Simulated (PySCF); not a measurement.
# Telling isomers of C7H4Br2O apart by NMR

- structure optimised with PBE0-D3(BJ)/def2-SVP
- GIAO PBE0/pcSseg-1 shieldings
- program: PySCF 2.14.0 with density-fitted response routines
- no relativistic terms, gas phase, averaged over atoms made equivalent by symmetry, fast rotation or ring inversion, single conformer

References, each an isolated molecule treated in the same way: TMS for $^{1}$H and $^{13}$C. Where no couplings were computed, multiplicities follow the n + 1 count of equivalent neighbours, and m marks all less simple cases (inequivalent or close neighbours, rings, F or P nearby). Shifts are as computed. Against solution values, carbons near 30 ppm lie about +2 ppm off and those near 130 ppm about +5 ppm; carbons on Br a further +13 ppm (rms about the fit 1.9 ppm; single classes can miss by 10 ppm). Of 1328 compounds with measured shifts, 309 miss one by over three times the rms of a fit or turn the order of signals round; such compounds aren't used in these exercises. Signals without a measured value on file couldn't be tested in this way; 1H shifts scatter by 0.2 ppm about their fit, and single ones miss by 0.5 ppm. Spin–orbit coupling, which shields carbons bonded to Br, is absent.

Tabulate the signals of `O=C(Br)c1cccc(Br)c1`, `O=C(Br)c1ccccc1Br` and their relative energies.

Results:


```tsv
SMILES	carbon types	δC	δH	E rel. (kcal/mol)
O=C(Br)c1cccc(Br)c1	3×C 4×CH	182.5, 145.2, 144.0, 139.8, 139.3, 138.8, 134.7	8.51 (d, 1H), 8.29 (s, 1H), 7.82 (d, 1H), 7.57 (m, 1H)	0.0
O=C(Br)c1ccccc1Br	3×C 4×CH	179.3, 148.3, 146.6, 141.9, 139.9, 135.8, 131.8	9.07 (d, 1H), 7.80 (d, 1H), 7.55 (m, 1H), 7.54 (m, 1H)	5.6
```

Energies are electronic energies at PBE0/pcSseg-1 on these geometries, without zero-point or thermal terms, each for the one conformer computed, which needn't be the lowest.

Run times: of two timed runs behind this (PBE0/pcSseg-1 NMR shielding; inputs of 14 atoms), the shorter needed 56 s of wall time and the longer 64 s, on one thread of AMD EPYC 7R43 or Arm Neoverse V1. The hosts were shared with other jobs, which can slow a run.
